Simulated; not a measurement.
The gradient vanishes at this geometry of [Cl4HSi2]+.

```xyz
7

Cl    -2.5667     1.5349     0.0000
Si    -1.3656    -0.0531     0.0000
Si     1.1348    -0.0132     0.0000
Cl     3.1600    -0.1442     0.0000
Cl     0.7945    -2.0822     0.0000
Cl     1.0184     2.0495     0.0000
H     -2.1754    -1.2918     0.0000
```
Charge +1, spin multiplicity 1.

Problem. Minimum or saddle, according to B3LYP (VWN5)/def2-TZVP, restricted?

Solution. Saddle of order 2, 133i, 54i cm⁻¹. Harmonic wavenumbers (cm⁻¹): 133i, 54i, 96, 142, 220, 241, 246, 262, 357, 401, 568, 587 (the lowest ones). The lowest imaginary mode moves mainly H7, Si2, Cl5, Cl6, Cl4. Stepping along it and relaxing lowers the energy by 211.3 kJ/mol: the bonds are kept (that point against this one: Si–Si 2.39 against 2.50 Å; Cl–Si 1.98/2.01/2.02 against 1.99/2.03/2.07/2.10 Å; sorted bond angles differing by up to 53°), and the point group is then Cs (very flat minimum (lowest mode 6 cm⁻¹; its symmetry is not resolved)).
